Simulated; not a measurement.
Stepwise reaction of `C[O][Ga]([SH])[O]C` with water, as a gas-phase model of exchange steps in deposition or etching. ΔE in kJ/mol.

Program: an electronic-structure code. Geometries: PBE0-D4/def2-TZVP. ΔE: electronic, gas phase. CBS: MP2 limit from def2 TZ/QZ plus the TZ coupled-cluster correction, frozen cores. This one scheme is used for every species. DFT in def2-TZVPP. B3LYP here is the variant with VWN-RPA as its local correlation; programs differ in this. For Ga outer-core shells are correlated without core-valence functions, which leaves a few kJ/mol of doubt a bond. Scalar relativity is left out up to krypton. Each species was taken in one conformer, which may not be the lowest.

```json
{"step": "1", "reaction": "`C[O][Ga]([SH])[O]C` + H₂O → `C[O][Ga]([OH])[SH]` + CH₃OH", "PBE-D4": "-4.6", "B3LYP-D4": "-3.1", "ωB97M-V": "-5.5", "CCSD(T)/CBS": "-1.6"}
{"step": "2", "reaction": "`C[O][Ga]([OH])[SH]` + H₂O → `[OH][Ga]([OH])[SH]` + CH₃OH", "PBE-D4": "-3.0", "B3LYP-D4": "-1.8", "ωB97M-V": "-4.3", "CCSD(T)/CBS": "-0.4"}
```

By hand: ΔE of the 2 steps together at CCSD(T)/CBS.

(-1.6) + (-0.4) = -2.0 kJ/mol, or -1.0 kJ/mol a step.

In ΔE the steps differ by no more than 1.2 kJ/mol. PBE-D4 differs from CCSD(T)/CBS by -3.0 to -2.6 kJ/mol a step. Isolated molecules leave out the surface, adducts and barriers. Largest T1 diagnostic: 0.014.

Wall-clock times of runs on species here (3 to 6 atoms): B97M-V/def2-TZVPP single point (2 runs), 0.55 to 4.3 s each; PBE0-D4/def2-TZVP vibrational analysis (2 runs), 0.8 to 29 s each. They ran on 2 threads (processor not recorded). The program was a development build.
